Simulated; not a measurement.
Results of a calculation; reference values are marked as such.
Task: Spin polarisation of the 6p1 shell in Bi2+. Start: [Hg] 6p(up 0.5, down 0.5); electrons of 6p are moved from spin down to spin up, other shells keep equal spins. Code: a radial shooting solver on a logarithmic mesh with Libxc functionals. Model: non-relativistic Kohn-Sham, r2SCAN, spin-polarised, spherical densities, point nucleus; meta-GGA in the generalised Kohn-Sham scheme. Estimate the energy gained and the exchange splitting at a moment of 1 Bohr magnetons.

Result: At moment 1 the spin-polarisation energy is -0.333 eV and the 6p exchange splitting 1.407 eV, that is 1.407 eV per Bohr magneton; E = -I m^2/4 would give I = 1.330 eV.

Of two timed runs behind this, the shorter took 0.22 s of wall time and the longer 0.26 s, on one thread (processor not recorded).
